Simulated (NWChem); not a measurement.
```tsv
	SMILES	formula	geometry optimised at
A	Cl/C=C\C#C	C4H3Cl	PBE0/def2-SVP
B	[F][Ge]([F])([Cl])[Br]	GeBrClF2	PBE0/def2-SVP
C	FC=C=C(Cl)C	C4H4ClF	PBE-D3(BJ)/def2-SVP
D	C[N]=[Ti]([F])[Cl]	CH3ClFNTi	B3LYP/6-31G* (spherical d)
```

### Question
Rank by dipole moment, lowest first, as NWChem gives it at B3LYP/cc-pVTZ.

### Answer
A (1.12 D), B (1.47 D), C (2.03 D), D (2.45 D)
